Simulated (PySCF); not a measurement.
Static response to an electric field

Cu(hfac)(PH3), C5H4CuF6O2P (singlet state).
Cartesian coordinates in Å at the PBE0-D3(BJ)/def2-SVP level; atoms count from 1:
```
atom  x, y, z in Å
Cu1   -0.856   -1.288    0.866
O2     0.757   -1.251   -0.288
C3     1.211   -0.202   -0.794
C4     2.470   -0.437   -1.645
F5     2.212   -1.323   -2.605
F6     3.445   -0.928   -0.882
F7     2.924    0.675   -2.224
C8     0.726    1.109   -0.675
C9    -0.406    1.429    0.089
C10   -0.862    2.895    0.132
F11   -2.106    2.995   -0.332
F12   -0.088    3.703   -0.593
F13   -0.854    3.340    1.386
O14   -1.131    0.670    0.768
H15    1.245    1.907   -1.199
P16   -1.923   -2.919    1.806
H17   -1.209   -3.994    2.398
H18   -2.792   -3.698    0.998
H19   -2.827   -2.689    2.877
```

Level: CAM-B3LYP/def2-SVPD (PySCF), static field, nuclei fixed, core orbitals frozen in the response. The polarisability tensor in these axes (au):

```
x   119.34   0.86 -23.64
y     0.86 137.42  -8.96
z   -23.64  -8.96 104.08
```

Problem. What are the eigenvalues, a third of the trace, and Δα (Δα² = ½Σ(αi − αj)² over the three pairs)?

Solution. Principal values 85.97, 131.45 and 143.42 au; mean 120.28 au = 17.82 Å³ = 19.83 × 10⁻⁴⁰ C²·m²/J; Δα = 52.50 au (44 % of the mean).

Problem. What is the dipole moment, and where does it point?

Solution. (-3.02, -4.57, 2.74) D, 6.12 D in size, pointing from the negative to the positive side. Measured along this direction, the outermost atoms are F12 and F7 at the negative end and H19, H17 and H18 at the positive end.

Problem. In a dilute gas of rigid molecules at 250 K, how does the orientational term μ²/3kT compare with the electronic polarisability?

Solution. In Gaussian units μ²/3kT = 362.19 Å³ against 17.82 Å³, a ratio of 20.32; the Debye molar polarisation (4π/3)N_A(α + μ²/3kT) is 958.6 cm³/mol, leaving out the vibrational part.

Problem. Along which axes do the principal values lie, and how far do the nuclei extend along each?

Solution. Largest value along (0.48, 0.75, -0.46), where the nuclei span 7.69 Å; middle along (0.67, -0.65, -0.37), 6.53 Å; least along (0.57, 0.13, 0.81), 2.40 Å. The response follows the extents in order.

Problem. Traceless (Buckingham) quadrupole moment about the centre of nuclear charge: eigenvalues?

Solution. -26.86, -2.93, 29.79 D·Å. The values depend on the origin, since the dipole doesn't vanish. The electronic extent ⟨r²⟩ about the same centre is 4936 bohr², a root-mean-square distance of 3.06 Å for the 148 electrons.

Geometry: PBE0-D3(BJ)/def2-SVP; no solvent, vibrations or thermal averaging.

The TDDFT CAM-B3LYP/def2-SVPD run behind this (19 atoms in its input) took 2.1 min (wall time) on 2 threads of AMD EPYC 9R45, with a peak memory of 3.4 GiB. The host was shared with other jobs.
